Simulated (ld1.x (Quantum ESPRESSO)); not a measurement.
**thorium (Th) ultrasoft: all-electron and pseudo phase curves**

| Item | Value |
| --- | --- |
| Element | Th (Z = 90) |
| Generator | ld1.x (Quantum ESPRESSO) 7.5 |
| Type | ultrasoft |
| Functional | LDA (PZ) |
| Relativity | scalar-relativistic |
| Frozen core | [Xe] 4f14 5d10 |
| Valence charge | 12 |
| Reference configuration | 5f0 6s2 6p6 6d2 7s1.5 7p0 (charge +0.5) |
| Partial waves | 6s (bound): rcut 2.50, rcutus 2.75 bohr; 7s (bound): rcut 2.50, rcutus 2.75 bohr; 6p (bound): rcut 2.40, rcutus 2.50 bohr; 7p (bound, empty): rcut 2.40, rcutus 2.50 bohr; 6d (bound): rcut 3.10, rcutus 3.55 bohr; 6d channel at 0.05 Ry: rcut 3.10, rcutus 3.55 bohr; 5f (bound, empty): rcut 1.90, rcutus 2.25 bohr; 5f channel at 0.7 Ry: rcut 1.90, rcutus 2.25 bohr |
| Local potential | all-electron potential smoothed inside 3.00 bohr (lloc = -1) |
| Core correction | Bessel-smoothed model core, default radius (core density twice the valence density) |
| Augmentation charge | PSQ, inside the norm-conserving radii |

The phase is arctan(r·u′/u) with u = r·R(r), unwrapped; energies in Ry, scanned from -6 to 5 Ry. A pole is an energy at which the radial function vanishes at the test radius. The pseudo phase is shifted by a multiple of π to meet the all-electron one at the reference energy, and phase errors are pseudo minus all-electron; the curves can meet again beyond the range given. Levels narrower than the energy grid can be missing from the lists of poles. n/a: not evaluated, since a narrow level or a reset projector energy made the automatic matching unsafe.

```json
{"channel": "s", "radius (bohr)": "3.83", "reference energy (Ry)": "-0.52", "poles, all-electron": "0.53", "poles, pseudo": "0.53", "unbroken range about the reference energy with phases within 0.05 rad": "n/a", "phase error 1 Ry above the reference energy (rad)": "n/a"}
{"channel": "p", "radius (bohr)": "3.83", "reference energy (Ry)": "-0.25", "poles, all-electron": "-1.89, 1.60", "poles, pseudo": "-1.89, -0.06, 1.23", "unbroken range about the reference energy with phases within 0.05 rad": "below -0.1", "phase error 1 Ry above the reference energy (rad)": "-3.201"}
{"channel": "d", "radius (bohr)": "3.83", "reference energy (Ry)": "-0.44", "poles, all-electron": "-0.07, 3.37", "poles, pseudo": "-0.07, 1.88, 4.34", "unbroken range about the reference energy with phases within 0.05 rad": "below 1.1", "phase error 1 Ry above the reference energy (rad)": "-0.001"}
{"channel": "f", "radius (bohr)": "3.83", "reference energy (Ry)": "-0.51", "poles, all-electron": "-0.47, 2.04", "poles, pseudo": "-0.47, 2.04", "unbroken range about the reference energy with phases within 0.05 rad": "below 3.5", "phase error 1 Ry above the reference energy (rad)": "+0.000"}
```

The ghost test of this file was not conclusive. Its overlap operator is not positive definite in a basis up to 400 Ry (lowest eigenvalue p -9.36), so the file is unfit for use: the generalised eigenproblem breaks down once the basis is large enough, and its test numbers describe a broken file.

Phases in the d channel:

```csv
E (Ry),all-electron,pseudo
-6.00,1.460,1.460
-5.48,1.455,1.455
-4.96,1.448,1.448
-4.44,1.441,1.441
-3.92,1.431,1.431
-3.40,1.419,1.419
-2.88,1.403,1.403
-2.36,1.381,1.381
-1.84,1.346,1.345
-1.32,1.274,1.274
-0.80,0.986,0.985
-0.28,-1.383,-1.383
0.24,-1.695,-1.695
0.76,-1.887,-1.891
1.28,-2.586,-2.824
1.80,-4.260,-4.606
2.32,-4.554,-7.116
2.84,-4.654,-7.678
3.36,-4.712,-7.774
3.88,-4.759,-7.824
4.40,-4.811,-7.858
4.92,-4.896,-7.886
```

The calculation behind this needed 6.3 s of wall time on one thread (processor not recorded).
